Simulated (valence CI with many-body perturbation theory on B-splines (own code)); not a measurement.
# E1 line list for Lv110+

Method: valence CI with perturbative core correlation (CI+MBPT): four valence electrons over a frozen Dirac-Fock core [He], radial functions for each j: 11 s, 11 p, 10 d, 8 f, 5 g, 2 h, with the one-electron correlation potential Σ1, the two-electron term Σ2, the three-electron term Σ3, Breit, model QED; selected CI, second order for the rest, scaled by the run's own slope (own B-spline code, finite nucleus).

No measured spectrum was set against this ion. As an estimate, large intervals hold to a few tenths of a per cent, small ones and those within an open d or f shell to about a per cent. Among the levels kept, up to 1700 cm⁻¹ of a level comes from second order outside the variational space, and about a tenth of that is noise between levels of different J, which matters for small intervals. The start configuration was taken from a lighter ion of the sequence.

Lines 201 to 250 of 471 in falling wavelength, among levels below 47380 eV, chosen from the strongest by gf and those to the six lowest levels. Wavelengths and rates use the calculated energies. Electric multipoles are in the length gauge with retardation, E1 and E2 with the static RPA response of the core. Weak lines are less certain than strong ones. Lines between different terms over intervals too small for the method are left out, as are lines whose strength nearly cancels. The highest levels of a list are the least certain.

Levels are named by their leading jj configuration (3d3/2^4 stands for four electrons in 3d with j = 3/2), which in mixed levels can hold well under half, so a name can repeat and another be missing.

```csv
λ vac (nm),Upper,Lower,A (s⁻¹),S (a.u.) with core polarisation,S without
0.1774,(2s 2p1/2^2 3p1/2) J=1,(2s^2 2p3/2^2) J=2,1.69e+08,1.40e-09,1.40e-09
0.1771,(2s^2 2p1/2 4p1/2) J=0,(2s^2 2p1/2 3d3/2) J=1,2.71e+14,7.44e-04,7.44e-04
0.1765,(2s 2p1/2^2 4s) J=1,(2s 2p1/2^2 3p3/2) J=1,1.17e+14,9.53e-04,9.53e-04
0.1760,(2s 2p1/2^2 4s) J=1,(2s 2p1/2^2 3p3/2) J=2,5.89e+14,4.75e-03,4.75e-03
0.1760,(2s^2 2p1/2 4s) J=0,(2s^2 2p1/2 3p3/2) J=1,7.08e+14,1.90e-03,1.90e-03
0.1759,(2s^2 2p1/2 4s) J=1,(2s^2 2p1/2 3p3/2) J=1,1.18e+14,9.48e-04,9.48e-04
0.1758,(2s 2p1/2^2 4s) J=0,(2s 2p1/2^2 3p3/2) J=1,7.01e+14,1.88e-03,1.88e-03
0.1758,(2s^2 2p1/2 4s) J=1,(2s^2 2p1/2 3p3/2) J=2,5.92e+14,4.76e-03,4.76e-03
0.1682,(2s 2p1/2^2 4s) J=1,(2s^2 2p1/2 3d3/2) J=1,7.28e+11,5.13e-06,5.13e-06
0.1677,(2s 2p1/2^2 4s) J=1,(2s^2 2p1/2 3d3/2) J=2,1.01e+10,7.07e-08,7.07e-08
0.1676,(2s 2p1/2^2 4s) J=0,(2s^2 2p1/2 3d3/2) J=1,4.45e+12,1.03e-05,1.03e-05
0.1665,(2s^2 2p1/2 4d3/2) J=2,(2s 2p1/2^2 3d5/2) J=2,1.73e+10,1.97e-07,1.97e-07
0.1663,(2s^2 2p1/2 4d3/2) J=1,(2s 2p1/2^2 3d5/2) J=2,1.56e+10,1.06e-07,1.06e-07
0.1660,(2s^2 2p1/2 4d3/2) J=2,(2s 2p1/2^2 3d5/2) J=3,1.61e+09,1.81e-08,1.81e-08
0.1641,(2s 2p1/2^2 4p1/2) J=0,(2s^2 2p1/2 3p3/2) J=1,1.04e+12,2.27e-06,2.26e-06
0.1641,(2s 2p1/2^2 4p1/2) J=1,(2s^2 2p1/2 3p3/2) J=1,1.01e+11,6.61e-07,6.61e-07
0.1640,(2s 2p3/2^3) J=2,(2s 2p1/2^2 3s) J=1,1.17e+07,1.27e-10,1.27e-10
0.1640,(2s 2p1/2^2 4p1/2) J=1,(2s^2 2p1/2 3p3/2) J=2,1.71e+11,1.12e-06,1.12e-06
0.1625,(2s 2p3/2^3) J=1,(2s 2p1/2^2 3s) J=0,6.31e+06,4.01e-11,4.01e-11
0.1603,(2s 2p3/2^3) J=1,(2s 2p1/2^2 3s) J=1,3.90e+06,2.38e-11,2.38e-11
0.1575,(2s^2 2p1/2 4p3/2) J=1,(2s^2 2p1/2 3d5/2) J=2,9.50e+13,5.49e-04,5.49e-04
0.1574,(2s^2 2p1/2 4p3/2) J=2,(2s^2 2p1/2 3d5/2) J=2,6.38e+12,6.14e-05,6.14e-05
0.1574,(2s^2 2p1/2 4p3/2) J=2,(2s^2 2p1/2 3d5/2) J=3,8.80e+13,8.47e-04,8.47e-04
0.1569,(2s 2p3/2^3) J=2,(2s^2 2p1/2 3p1/2) J=1,6.07e+06,5.79e-11,5.79e-11
0.1561,(2s 2p3/2^3) J=1,(2s^2 2p1/2 3p1/2) J=0,1.44e+06,8.13e-12,8.13e-12
0.1558,(2p1/2 2p3/2^3) J=1,(2s 2p1/2^2 3p1/2) J=0,1.06e+07,5.95e-11,5.95e-11
0.1555,(2p1/2 2p3/2^3) J=1,(2s 2p1/2^2 3p1/2) J=1,7.36e+05,4.10e-12,4.10e-12
0.1554,(2p1/2 2p3/2^3) J=2,(2s 2p1/2^2 3p1/2) J=1,4.04e+05,3.74e-12,3.74e-12
0.1535,(2s 2p3/2^3) J=1,(2s^2 2p1/2 3p1/2) J=1,8.00e+05,4.28e-12,4.28e-12
0.1503,(2s^2 2p1/2 4d3/2) J=2,(2s 2p1/2^2 3d3/2) J=1,3.79e+10,3.18e-07,3.18e-07
0.1503,(2s^2 2p1/2 4d3/2) J=2,(2s 2p1/2^2 3d3/2) J=2,3.27e+09,2.74e-08,2.74e-08
0.1501,(2s^2 2p1/2 4d3/2) J=1,(2s 2p1/2^2 3d3/2) J=1,1.46e+10,7.33e-08,7.33e-08
0.1501,(2s^2 2p1/2 4d3/2) J=1,(2s 2p1/2^2 3d3/2) J=2,1.20e+09,6.02e-09,6.02e-09
0.1494,(2s^2 2p1/2 4p3/2) J=1,(2s 2p1/2^2 3p3/2) J=1,2.99e+09,1.48e-08,1.48e-08
0.1493,(2s^2 2p1/2 4p3/2) J=2,(2s 2p1/2^2 3p3/2) J=1,2.01e+10,1.65e-07,1.65e-07
0.1490,(2s^2 2p1/2 4p3/2) J=1,(2s 2p1/2^2 3p3/2) J=2,1.38e+10,6.77e-08,6.77e-08
0.1490,(2s^2 2p1/2 4p3/2) J=2,(2s 2p1/2^2 3p3/2) J=2,2.72e+10,2.22e-07,2.22e-07
0.1445,(2p1/2 2p3/2^3) J=1,(2s^2 2p1/2 3s) J=1,2.16e+05,9.65e-13,9.65e-13
0.1445,(2p1/2 2p3/2^3) J=1,(2s^2 2p1/2 3s) J=0,1.71e+05,7.63e-13,7.63e-13
0.1444,(2p1/2 2p3/2^3) J=2,(2s^2 2p1/2 3s) J=1,7.04e+05,5.23e-12,5.23e-12
0.1434,(2s^2 2p1/2 4p3/2) J=1,(2s^2 2p1/2 3d3/2) J=1,5.94e+12,2.59e-05,2.59e-05
0.1434,(2s^2 2p1/2 4p3/2) J=2,(2s^2 2p1/2 3d3/2) J=1,6.26e+11,4.56e-06,4.56e-06
0.1430,(2s^2 2p1/2 4p3/2) J=1,(2s^2 2p1/2 3d3/2) J=2,1.13e+12,4.90e-06,4.90e-06
0.1430,(2s^2 2p1/2 4p3/2) J=2,(2s^2 2p1/2 3d3/2) J=2,6.14e+12,4.43e-05,4.43e-05
0.1405,(2s^2 2p1/2 4d3/2) J=2,(2s^2 2p1/2 3p3/2) J=1,1.99e+13,1.36e-04,1.36e-04
0.1404,(2s^2 2p1/2 4d3/2) J=2,(2s^2 2p1/2 3p3/2) J=2,1.78e+14,1.21e-03,1.21e-03
0.1403,(2s^2 2p1/2 4d3/2) J=1,(2s^2 2p1/2 3p3/2) J=1,1.63e+14,6.69e-04,6.69e-04
0.1402,(2s^2 2p1/2 4d3/2) J=1,(2s^2 2p1/2 3p3/2) J=2,3.26e+13,1.33e-04,1.33e-04
0.1298,(2s^2 2p1/2 3d3/2) J=1,(2p1/2^2 2p3/2^2) J=0,2.64e+08,8.56e-10,8.56e-10
0.1284,(2s^2 2p1/2 3d3/2) J=2,(2p1/2^2 2p3/2^2) J=2,8.08e+07,4.22e-10,4.23e-10
```

Run time: the calculation behind this needed 72 s of wall time on one thread of Intel Xeon 6975P-C (Granite Rapids). The host was shared, so the time is rough.
